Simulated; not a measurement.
Species: Fr V. Configuration: [Hg] 6p3. All-electron calculation, Dirac Kohn-Sham, XLYP, spin-unpolarised, spherical densities, point nucleus; open shells are shared between the two j in proportion to 2j + 1. Program: a radial shooting solver on a logarithmic mesh with Libxc functionals.

Spin-orbit splittings of the eigenvalues, e(l+1/2) - e(l-1/2), with zeta = 2 splitting/(2l+1) and mean radii in bohr:

| shell | occ. | splitting (eV) | zeta (eV) | <r> j=l-1/2 | <r> j=l+1/2 |
|---|---|---|---|---|---|
| 2p | 6 | 2911 | 1941 | 0.05010 | 0.05966 |
| 3p | 6 | 660.6 | 440.4 | 0.1506 | 0.1679 |
| 3d | 10 | 137.6 | 55.04 | 0.1453 | 0.1505 |
| 4p | 6 | 167.2 | 111.4 | 0.3495 | 0.3850 |
| 4d | 10 | 31.08 | 12.43 | 0.3850 | 0.3960 |
| 4f | 14 | 7.624 | 2.178 | 0.3944 | 0.4001 |
| 5p | 6 | 35.95 | 23.97 | 0.7883 | 0.8704 |
| 5d | 10 | 5.036 | 2.014 | 1.010 | 1.041 |
| 6p | 3 | 5.966 | 3.978 | 1.880 | 2.073 |

Cost: the calculation behind this took 0.23 s of wall time on one thread (processor not recorded).
